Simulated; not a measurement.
All-electron atom: Th53+ in [Ar] 3d10 4s2 4p5 4d1 4f1 (not the ground configuration).

Method: Dirac Kohn-Sham, B86b exchange with PBE correlation, spin-unpolarised, spherical densities, finite nucleus; open shells fill j = l - 1/2 first; Fermi nuclear charge, rms radius 5.7848 fm; computed with a radial shooting solver on a logarithmic mesh with Libxc functionals.

Energy parts (hartree):
part                       energy
total                 -24391.5377
kinetic                29924.8891
electron-nucleus      -58599.8906
Hartree                 4628.9800
exchange-correlation    -345.5162

Orbitals (lengths in bohr, moments of r in powers of bohr):
1s1/2: occ. 2; eigenvalue (hartree) -4135.687; <r^2> 0.0002787; small-component weight 1.21e-01
2s1/2: occ. 2; eigenvalue (hartree) -851.2472; <r^2> 0.004110; small-component weight 2.84e-02
2p1/2: occ. 2; eigenvalue (hartree) -824.9975; <r^2> 0.002842; small-component weight 2.86e-02
2p3/2: occ. 4; eigenvalue (hartree) -698.5797; <r^2> 0.004003; small-component weight 2.44e-02
3s1/2: occ. 2; eigenvalue (hartree) -287.4066; <r^2> 0.02594; small-component weight 9.98e-03
3p1/2: occ. 2; eigenvalue (hartree) -275.6637; <r^2> 0.02327; small-component weight 9.93e-03
3p3/2: occ. 4; eigenvalue (hartree) -245.7842; <r^2> 0.02896; small-component weight 8.75e-03
3d3/2: occ. 4; eigenvalue (hartree) -227.3278; <r^2> 0.02164; small-component weight 8.60e-03
3d5/2: occ. 6; eigenvalue (hartree) -221.1199; <r^2> 0.02314; small-component weight 8.30e-03
4s1/2: occ. 2; eigenvalue (hartree) -135.2056; <r^2> 0.1029; small-component weight 4.39e-03
4p1/2: occ. 2; eigenvalue (hartree) -129.9758; <r^2> 0.1003; small-component weight 4.32e-03
4p3/2: occ. 3; eigenvalue (hartree) -120.0856; <r^2> 0.1175; small-component weight 3.94e-03
4d3/2: occ. 1; eigenvalue (hartree) -112.0419; <r^2> 0.1090; small-component weight 3.78e-03
4d5/2: occ. 0; eigenvalue (hartree) -109.9833; <r^2> 0.1136; small-component weight 3.69e-03
4f5/2: occ. 1; eigenvalue (hartree) -100.7135; <r^2> 0.09131; small-component weight 3.37e-03
4f7/2: occ. 0; eigenvalue (hartree) -100.0671; <r^2> 0.09310; small-component weight 3.33e-03
5s1/2: occ. 0; eigenvalue (hartree) -78.28120; <r^2> 0.2956; small-component weight 2.41e-03
5p1/2: occ. 0; eigenvalue (hartree) -75.74006; <r^2> 0.2965; small-component weight 2.37e-03
5p3/2: occ. 0; eigenvalue (hartree) -71.34544; <r^2> 0.3345; small-component weight 2.21e-03

The highest occupied level is 4f5/2 at -2740.6 eV. The configuration is held as typed, so some empty levels lie below it. The electron density at the nucleus is 5.223e+06 e/bohr^3. Summed over all electrons, <r^2> = 1.429 bohr^2, which gives a Langevin (diamagnetic) susceptibility term of -1.13 x 10^-6 cm^3/mol.

Cost: the calculation behind this took 0.15 s (wall time) on one thread (processor not recorded).
